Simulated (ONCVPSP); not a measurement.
# Building the ONCV potential for uranium (U) (PBE, scalar-relativistic).

- Element: U (Z = 92)
- Generator: ONCVPSP 4.0.1
- Type: optimised norm-conserving Vanderbilt (ONCV)
- Functional: PBE
- Relativity: scalar-relativistic
- Frozen core: [Xe] 4f14 5d10
- Valence charge: 14
- Reference configuration: 5f3 6s2 6p6 6d1 7s1 7p1
- Partial waves: 6s+7s: rc 2.50 bohr, ncon 5, nbas 10, qcut 3.8 1/bohr, 2 projectors; 6p+7p: rc 2.70 bohr, ncon 5, nbas 10, qcut 6.2 1/bohr, 2 projectors; 6d: rc 2.90 bohr, ncon 4, nbas 8, qcut 3.9 1/bohr, 1 projector; 5f: rc 1.70 bohr, ncon 3, nbas 8, qcut 10.4 1/bohr, local
- Local potential: the f channel
- Core correction: Teter function, fcfact 5, rcfact 1.5

All-electron outer shells of the reference configuration (PBE, scalar-relativistic, ld1.x):

```csv
shell,level (eV),outermost node (bohr),outermost maximum (bohr)
5p,-208.60,0.41,0.71
5d,-100.36,0.43,0.80
6s,-49.27,0.78,1.35
6p,-24.63,0.89,1.61
7s,-5.08,1.75,3.42
5f,-4.71,0.44,1.05
6d,-3.39,1.07,2.38
7p,-1.79,2.20,4.85
```

Results:

| Quantity | Value |
| --- | --- |
| Cutoffs needed | 39 Ha and 44 Ha (the cutoffs (Ha) at which the residual kinetic energy of the hardest occupied pseudo-wave falls to 1 and 0.1 mHa per electron) |
| Ghost test | ghosts flagged at negative energy: s at -106.6 eV, p at -6.1 eV; GHOST(+) flagged for d at 2.23 eV; a true bound ghost makes a file unfit for plane-wave use |
| Largest excitation error | -18 meV (all-electron minus pseudo) for 5f3 6s2 6p6 6d0 7s2 7p0, out of 4 test configurations |
| rms error of d²Exc/dni dnj | 4.67 mHa without and 1.56 mHa with the model core |

Generation and tests took about 4.3 s on one core of a shared server CPU.
